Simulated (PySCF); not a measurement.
# Am⁸⁶⁺: ionisation energy

Am⁸⁶⁺ [He] 2s2 2p5 (2P) → Am⁸⁷⁺ [He] 2s2 2p4 (3P), as a difference of total energies. Calculation: PySCF 2.14, in an even-tempered Gaussian basis (18 s from 75 bohr⁻², ratio 2.2; 13 p from 97 bohr⁻², ratio 2.2; 5 d from 370 bohr⁻², ratio 2.4; 5 f from 560 bohr⁻², ratio 2.4; 4 g from 840 bohr⁻², ratio 2.4); the spin-free X2C one-electron Hamiltonian (Gaussian nucleus). Correlated levels: nothing frozen; virtual orbitals above 40 to 60 times the deepest correlated orbital energy dropped. The calculations carry no spin-orbit coupling.

```tsv
method	ionisation energy (eV)
UHF	28891.0
LDA	28880.9
PBE	28889.1
PBE0	28890.1
r2SCAN	28897.7
r2SCANh	28897.2
B2PLYP	28892.1
MP2 (all electrons)	28893.0
SCS-MP2 (all electrons)	28893.0
```

Spin-orbit coupling is strong in these open shells (close to jj coupling). The scalar numbers leave it out and a first-order estimate fails, so it can dominate the gap to the real levels.

For this ion Breit and QED terms and the two-electron picture change, all absent here, outweigh the differences among the correlated methods.

For comparison: 27550 ± 240 eV (theoretical estimate listed by NIST; NIST Atomic Spectra Database, ionization energies).
